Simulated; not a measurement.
Ga, doublet; PBE/6-31G** run with an electronic-structure code.

A correct input:

The input:
Input:
```yaml
crystal:
  periodic: [false, false, false]
  atoms:
    - {symbol: Ga, position_ang: [0.00000000, 0.00000000, 0.00000000]}
basis:
  gaussian:
    orbitals: 6-31G__.json
hamiltonian:
  xc: pbe
magnetization: {spin_polarized: true, initial_magnetization: 1}
```
The basis file holds 6-31G** in the JSON format of the Basis Set Exchange.

It converges to -1924.24987 Eh.

Edit:
```diff
 magnetization: {spin_polarized: true, initial_magnetization: 1}
+accuracy: tight
```

What happens when this is run?

accuracy has a value that isn't offered. The program stops before any SCF cycle: `Error: YAML parse error: error: line 11 column 1: unknown variant 'tight', expected one of low, medium, high`.

Edit:
Input:
```diff
   atoms:
-    - {symbol: Ga, position_ang: [0.00000000, 0.00000000, 0.00000000]}
+    - {symbol: Ga, position: [0.00000000, 0.00000000, 0.00000000]}
 basis:
```

Predict the outcome of the edited job.

position was typed without its unit. The program stops before any SCF cycle: `Error: invalid value for 'crystal.atoms': an atom of a molecule in open space has symbol and position_ang alone`.

Edit:
```diff
 magnetization: {spin_polarized: true, initial_magnetization: 1}
+total_charge: 0.5
```

What does the program do after this edit?

The charge isn't a whole number. The program stops before any SCF cycle: `Error: invalid value for 'total_charge': a molecule in open space takes a whole number`.
